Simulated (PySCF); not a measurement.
Finite-field polarisability of Si²⁺ (silicon, charge +2)

[Ne] 3s2, closed-shell 1S. Calculation: PySCF 2.14, in aug-cc-pV(T+d)Z (6s5p4d2f, 55 functions); no relativity, point nucleus. Frozen: [Ne]. Energy changes in a uniform field (μhartree):

```csv
axis,F (au),HF,MP2,CCSD,CCSD(T)
x,0.004,-100.234,-97.417,-96.211,-96.211
x,0.008,-400.953,-389.689,-384.865,-384.865
```

Task: Derive α along x at CCSD(T) from the two fields.

Result: With ΔE = −αF²/2 − γF⁴/24, α = −(16 ΔE(F) − ΔE(2F))/(6F²) = 12.03 bohr³.

Task: And the mean polarisability at each level?

Result: HF 12.53, MP2 12.18, CCSD 12.03, CCSD(T) 12.03 bohr³.
